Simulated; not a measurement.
Values are calculated unless marked as measured or tabulated.
Be+, configuration [He] 2s1.

Level of theory: Dirac Kohn-Sham, PBE, spin-unpolarised, spherical densities, point nucleus; speed of light set to 685.18 atomic units (5 times the physical value, a model run) (a radial shooting solver on a logarithmic mesh with Libxc functionals).

Energy parts (hartree):
| part | energy |
|---|---|
| total | -14.27914 |
| kinetic | 14.22431 |
| electron-nucleus | -31.81890 |
| Hartree | 5.81070 |
| exchange-correlation | -2.49525 |

Orbitals (lengths in bohr, moments of r in powers of bohr):
orbital  occ.  eigenvalue (hartree)   <r^4>
1s1/2       2              -4.32794  0.1558
2s1/2       1              -0.50340   66.98

The highest occupied level is 2s1/2 at -13.698 eV. The density falls to 0.001 e/bohr^3 at r = 3.46 bohr.

Time and hardware: the calculation behind this needed 0.03 s (wall time) on one thread of Arm Neoverse V2. The host was shared with other jobs, which can slow a run.
